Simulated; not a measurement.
Reactions of CH7OSbSi (`OC[SiH2][SbH2]`).

Isolated molecules relaxed with PBE0-D4/def2-TZVP; ΔE leaves out vibrations. CCSD(T)/CBS adds triple-zeta CCSD(T) − MP2 to the extrapolated MP2 energy (def2 sets, frozen cores). This one scheme is used for every species. DFT in def2-TZVPP. Elements past krypton have def2 core potentials. For Sb, Se, Te outer-core shells are correlated without core-valence functions, which leaves a few kJ/mol of doubt a bond. Scalar relativity is left out up to krypton. Each species was taken in one conformer, which may not be the lowest.

```csv
reaction,r2SCAN-D4 (kJ/mol)
`OC[SiH2][SbH2]` + CH₃SH → `SC[SiH2][SbH2]` + CH₃OH,-10
`OC[SiH2][SbH2]` + `[SiH3]CSCS` → `SC[SiH2][SbH2]` + `OCSC[SiH3]`,-38
`OC[SiH2][SbH2]` + `OBO` → `OBOCO` + `[SiH3][SbH2]`,35
`OC[SiH2][SbH2]` + `N=C=O` → `O=C=NCO` + `[SiH3][SbH2]`,28
`OC[SiH2][SbH2]` + HCl → `OC[SiH2]Cl` + stibine,-64
`OC[SiH2][SbH2]` + H₂Te → `OC[SiH2][TeH]` + stibine,-21
`OC[SiH2][SbH2]` + H₂S → `OC[SiH2]S` + stibine,-24
`OC[SiH2][SbH2]` + `C[SiH](N)Cl` → `N[SiH2]CO` + `C[SiH](Cl)[SbH2]`,19
`OC[SiH2][SbH2]` + `C#CBO` → `C#C[SiH2]CO` + `O[BH][SbH2]`,51
`OC[SiH2][SbH2]` + H₂Se → `OC[SiH2][SeH]` + stibine,-22
```

Problem. Give the CCSD(T)/CBS values in the same order. (An estimate is asked.)

Solution. Computed: -13, -35, 40, 30, -59, -20, -21, 18, 47, -22 kJ/mol.

Largest T1 diagnostic: 0.018, for `N=C=O`.

Wall-clock times of runs on species here (2 to 13 atoms): PBE0-D4/def2-TZVPP single point (26 runs), 0.2 to 4.9 s each on 2 to 4 threads; PBE0-D4/def2-TZVP vibrational analysis (21 runs), 1.5 s to 4.2 min each on 2 to 4 threads, plus one NVIDIA H100 GPU for one of the runs. They ran on various AMD EPYC, Arm Neoverse and Intel Xeon processors (where recorded). Some hosts and some GPUs were shared, and the program was a development build.
